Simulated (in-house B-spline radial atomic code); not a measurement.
## The radium ion Ra³⁺: [Kr] 4d10 (4f5/2)5 (4f7/2)8 5s2 (5p1/2)2 (5p3/2)3 5d10 6s2 6p6 7s1 (with a hole in an inner shell)

Method: Dirac-Kohn-Sham PBE0, spherical fractional occupations, Fermi nucleus of rms radius 5.7211 fm. Calculated with a B-spline radial code for spherical atoms.

Screening seen three ways: the hydrogenic charge with the same mean radius, Z_r = [3n² - l(l+1)]/(2<r>), the one with the same energy, Z_e = n√(-2ε), and Slater's rules. Values are occupation-weighted means over j. An effective charge above Z reflects the relativistic contraction of the inner shells.

```tsv
shell	electrons	ε (eV)	<r> (bohr)	Z_r	Z_e	Slater
1s	2	-104160	0.01457	102.97	87.49	87.70
2s	2	-19225	0.06046	99.24	75.18	83.85
2p	6	-16466	0.05568	89.79	69.58	83.85
3s	2	-4842.5	0.1572	85.90	56.60	76.75
3p	6	-4050.6	0.1597	78.29	51.76	76.75
3d	10	-3205.7	0.1463	71.77	46.05	66.85
4s	2	-1247.2	0.3427	70.02	38.30	60.25
4p	6	-982.08	0.365	63.01	33.98	60.25
4d	10	-667.75	0.3817	55.02	28.02	48.85
4f	13	-342.78	0.3828	47.02	20.08	37.80
5s	2	-298.98	0.7218	51.96	23.44	31.55
5p	5	-218.02	0.7993	45.66	20.02	31.55
5d	10	-115.69	0.9529	36.21	14.58	18.85
6s	2	-70.497	1.567	34.45	13.66	12.10
6p	6	-48.284	1.852	28.62	11.30	12.10
7s	1	-22.156	3.411	21.55	8.93	5.20
```

The least bound orbital is 7s1/2 at -22.16 eV, and it is also the most diffuse (<r> = 3.411 bohr). The part-filled 4f shell lies below the filled 6p shell in orbital energy.

For the 1s electron the small component carries 11.5 % of the norm, the zero-frequency Breit interaction raises the level by 437.8 eV, self-energy by 293.2 eV, and vacuum polarisation lowers it by 68.61 eV.

Caution: exact exchange at fractional occupations of open shells leaves self-interaction of up to several eV.

Cost: the run behind this needed 1.9 s of wall time on one thread (processor not recorded).
